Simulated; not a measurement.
## Reading a saddle point

A first-order saddle point of C₂H₉BrSi, singlet, PBE0-D4/def2-TZVP, with one imaginary mode of 615i cm⁻¹:

```
atom    x (Å)    y (Å)    z (Å)
 Si1   0.1761   0.1053  -0.4623
  H2   1.5965  -0.4080   0.4517
  C3  -0.9407   1.1739   0.5550
  C4  -0.2893  -1.6929  -0.1986
  H5   0.3124   0.2699  -1.9203
  H6   1.8590   0.3833   0.2347
 Br7   1.9791   2.1872  -0.4906
  H8  -1.0717   2.1466   0.0826
  H9  -1.9066   0.6797   0.6927
 H10  -0.4948   1.3451   1.5373
 H11  -0.3822  -1.9548   0.8584
 H12  -1.2627  -1.8605  -0.6746
 H13   0.4249  -2.3749  -0.6658
```

Computed with an electronic-structure code (basis: def2-TZVPP and def2-QZVPP); correlated methods freeze the cores. Filled d shells of the heavier atoms are correlated. The def2 sets are not built for correlating such inner shells, so the correlated values are less sure here. Extrapolation: Hartree–Fock as exp(−7.88 √X), correlation as X^−2.97.

**Question.** Which contacts change along the imaginary mode, and what lies on either side? (A judgement: the text doesn't fix the answer.)

**Answer.** By the calculation: The step is C₂H₈Si (C[SiH2]C) + HBr → C₂H₇BrSi (C[SiH](C)Br) + H₂, with the molecules in contact on both sides. Shortening one way: Si1–Br7, H2–H6; lengthening the same way: Si1–H2, H6–Br7.
| pair | one side (Å) | saddle (Å) | other side (Å) |
| --- | --- | --- | --- |
| Si1–Br7 | 4.04 | 2.75 | 2.24 |
| H2–H6 | 1.87 | 0.86 | 0.75 |
| Si1–H2 | 1.50 | 1.77 | 4.16 |
| H6–Br7 | 1.43 | 1.95 | 3.28 |

**Question.** Which side is lower, and how far does the saddle lie above each? (An estimate is asked for; the value comes from the calculation.)

**Answer.** Computed: The side with Si1–Br7, H2–H6 short is lower by 0.872 eV; the saddle lies 2.328 eV above it and 1.456 eV above the other (CCSD(T) at an estimated basis limit (MP2 extrapolated from triple and quadruple zeta, plus CCSD(T) − MP2 in triple zeta); electronic energies).

T1 diagnostic: at most 0.010.

For scale, one of the runs: CCSD(T)/def2-TZVPP, 278 basis functions, launched by `dft run in.yaml --threads 8 --pin off --events-out ev --progress --plain --max-ram 19148MiB`. The run took 2.7 min on 8 CPU threads of an Arm Neoverse V2 (shared host), with 7.8 GiB of host memory at its peak.
